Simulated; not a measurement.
Two isomers of CH5Cl2NSi: A = `N[SiH](Cl)CCl`, B = `CN[SiH](Cl)Cl`.

Computed with an electronic-structure code on PBE0-D4/def2-TZVP structures; ΔE is electronic, products minus reactants. CCSD(T)/CBS adds triple-zeta CCSD(T) − MP2 to the extrapolated MP2 energy (def2 sets, frozen cores). DFT in def2-TZVPP. B3LYP here is the variant with VWN-RPA as its local correlation; programs differ in this. Each species was taken in one conformer, which may not be the lowest.

(1) Which is lower in electronic energy at CCSD(T)/CBS, and by how much? (Best estimate.)

(2) Give E(B) − E(A) in kcal/mol with CCSD(T)/def2-TZVPP, CCSD(T)/def2-SVP, ωB97M-V, r2SCAN-D4, BLYP-D4, B3LYP-D4, B3LYP. (Estimate.)

(3) Does the order hold for the free energy at 298.15 K (harmonic terms from PBE0-D4)? (An estimate is asked.)

Largest T1 diagnostic: 0.009.

Results:

(1) Computed: B, by 21.3 kcal/mol.

(2) The program gave: CCSD(T)/def2-TZVPP -21.5, CCSD(T)/def2-SVP -24.6, ωB97M-V -21.4, r2SCAN-D4 -21.7, BLYP-D4 -20.7, B3LYP-D4 -21.6, B3LYP -21.9. None reverses the order clearly.

(3) The calculation gave: Yes: G(B) − G(A) = -20.6 kcal/mol, for one conformer each.

From BLYP to BHLYP (50 % exact exchange), in def2-TZVPP and without D4, E(B) − E(A) moves by −1.7 kcal/mol. Leaving LDA and LC-ωPBE aside and taking each functional with its dispersion term where it has one, the values, not all of them listed here, spread over 2.0 kcal/mol, from BHLYP-D4 to revPBE-D4.

Wall-clock times of runs on species here (10 atoms): revPBE-D4/def2-TZVPP single point (2 runs), 1.7 to 2.3 s each; PBE0-D4/def2-TZVPP single point (2 runs), 2.9 to 3.7 s each; B97M-V/def2-TZVPP single point (2 runs), 5.5 to 10 s each; PBE0-D4/def2-TZVP vibrational analysis (2 runs), 2.3 to 2.5 min each. They ran on 4 threads of Arm Neoverse V2 or Intel Xeon Platinum 8488C. The hosts were shared, so the times are rough. The program was a development build.
